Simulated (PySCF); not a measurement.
CH11NOSi3, SMILES CO[SiH2][SiH2]N[SiH3]. Atoms are numbered in the order given.

```xyz
17

C     -4.0542    -0.2014    -0.2807
O     -2.7021    -0.2623    -0.6392
Si    -1.4563     0.2080     0.3685
Si     0.5655    -0.1616    -0.7528
N      1.8377     0.5677     0.2007
Si     3.3855    -0.0905     0.6523
H     -4.2752    -0.8164     0.6119
H     -4.6608    -0.5847    -1.1154
H     -4.3808     0.8342    -0.0696
H     -1.5072    -0.5562     1.6603
H     -1.5922     1.6616     0.7323
H      0.4789     0.3869    -2.1461
H      0.8707    -1.6206    -0.8495
H      1.6945     1.5468     0.4371
H      4.5210     0.4319    -0.1744
H      3.6910     0.2365     2.0797
H      3.3119    -1.5700     0.4755
```
Charge 0, spin multiplicity 1.

Geometry: PBE0-D3(BJ)/def2-SVP. This is a generated structure with no PubChem entry under its InChIKey; it may be hypothetical. One conformer was computed; it need not be the lowest.

Computed with CAM-B3LYP/def2-TZVP (PySCF).

ESP charges are fitted to the potential on shells at 1.4 to 2.0 van der Waals radii. Atomic charges (e):

```
atom  meta-Löwdin    IAO  ESP fit
----  -----------  -----  -------
C1          -0.10  -0.18    -0.26
O2          -0.62  -0.65    -0.25
Si3          0.63   0.73     0.25
Si4          0.53   0.65     0.25
N5          -0.81  -0.96    -0.55
Si6          0.64   0.80     0.33
H7           0.10   0.12     0.12
H8           0.12   0.15     0.13
H9           0.10   0.12     0.12
H10         -0.12  -0.15    -0.06
H11         -0.13  -0.16    -0.07
H12         -0.12  -0.15    -0.07
H13         -0.10  -0.12    -0.04
H14          0.24   0.27     0.33
H15         -0.13  -0.16    -0.08
H16         -0.12  -0.15    -0.09
H17         -0.11  -0.14    -0.05
```

Computed Mayer and Wiberg (Löwdin basis) orders of the bonds:
| bond | Mayer | Wiberg |
|---|---|---|
| C1–O2 | 0.95 | 1.55 |
| O2–Si3 | 1.12 | 1.54 |
| Si3–Si4 | 0.94 | 1.08 |
| Si4–N5 | 1.05 | 1.40 |
| N5–Si6 | 1.09 | 1.43 |
| C1–H7 | 0.97 | 0.94 |
| C1–H8 | 0.97 | 0.94 |
| C1–H9 | 0.97 | 0.94 |
| Si3–H10 | 0.93 | 0.93 |
| Si3–H11 | 0.93 | 0.93 |
| Si4–H12 | 0.94 | 0.93 |
| Si4–H13 | 0.95 | 0.92 |
| N5–H14 | 0.90 | 0.89 |
| Si6–H15 | 0.95 | 0.97 |
| Si6–H16 | 0.96 | 0.96 |
| Si6–H17 | 0.96 | 0.95 |
